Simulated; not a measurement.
Reaction (adduct formation): `CB(Cl)Cl` + `O[SiH3]` → `C[B-](Cl)(Cl)[OH+][SiH3]`

Gas-phase electronic energies from the program, PBE0-D4/def2-TZVP geometries. CBS: MP2 limit from def2 TZ/QZ plus the TZ coupled-cluster correction, frozen cores. DFT in def2-TZVPP. B3LYP here is the variant with VWN-RPA as its local correlation; programs differ in this. One conformer a species, not always the lowest.

| level | ΔE (kJ/mol) |
| --- | --- |
| PBE | -14.8 |
| BLYP | 13.3 |
| B3LYP | 0.9 |
| CCSD(T)/def2-SVP | -42.6 |

(1) What does CCSD(T)/CBS give? (Best estimate.)

(2) What do rigid-rotor, harmonic-oscillator terms from PBE0-D4/def2-TZVP frequencies (298.15 K, 1 bar) make of the CCSD(T)/CBS value? (An estimate is asked.)

Largest T1 diagnostic among the species: 0.011.

Answers

(1) The program gave: -33.2 kJ/mol. The listed levels differ from it by 18.4, 46.5, 34.1, -9.4 kJ/mol.

(2) Computed: ΔZPE = +10.5 kJ/mol, ΔH = -25.3 kJ/mol, ΔS = -184 J/(mol·K), ΔG = +29.6 kJ/mol. Modes under 50 cm⁻¹ make the entropy rough.

Leaving LDA and LC-ωPBE aside and taking each functional with its dispersion term where it has one, the values, not all of them listed here, spread over 22.8 kJ/mol, from ωB97M-V to B2PLYP. LDA lies −52.4 kJ/mol from PBE without D4. From BLYP to BHLYP (50 % exact exchange), in def2-TZVPP and without D4, ΔE moves by −22.6 kJ/mol. In def2-TZVPP, CCSD(T) changes the Hartree–Fock value by −44.5 kJ/mol (the triples alone add −5.7 kJ/mol) and MP2 changes it by −50.2 kJ/mol.

CCSD(T)/CBS has its own doubt, a few kJ/mol and more with outer-core shells, so smaller differences from it don't rank the levels.

Wall times of runs on species here (6 to 13 atoms): CCSD(T)/def2-SVP single point (3 runs), 0.4 to 15 s each on 2 to 4 threads; LC-wPBE/def2-TZVPP single point (2 runs), 1.5 to 5.5 s each on 4 threads; CCSD(T)/def2-TZVPP single point (3 runs), 5.5 s to 22 min each on 2 to 4 threads; PBE0-D4/def2-TZVP vibrational analysis (3 runs), 22 s to 6 min each on 2 to 4 threads. The processor was Arm Neoverse V1 (where recorded). Some hosts were shared, so the times are rough. The program was a development build.
